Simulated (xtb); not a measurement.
Cl₂Lu, charge +2, doublet, geometry from GFN2-xTB of the parent state (such geometries of metal compounds can be far from the true shape) (the multiplicity is a formal guess).

Here is a job for xtb.
```
$ xtb mol.xyz --gfn 2 --chrg 2 --uhf 1 --json

# file mol.xyz
3

Lu     0.32942058    -0.02906296     0.40439223
Cl     0.64957434     0.39541055    -1.90993205
Cl    -2.02538970    -0.27402997     0.22099979
```

### Question
Predict the partial charges in atom order from GFN2-xTB (xtb).

### Answer
Lu1 0.91, Cl2 0.55, Cl3 0.55

### Question
Give the total energy at the level GFN2-xTB.

### Answer
-8.942084 Ha
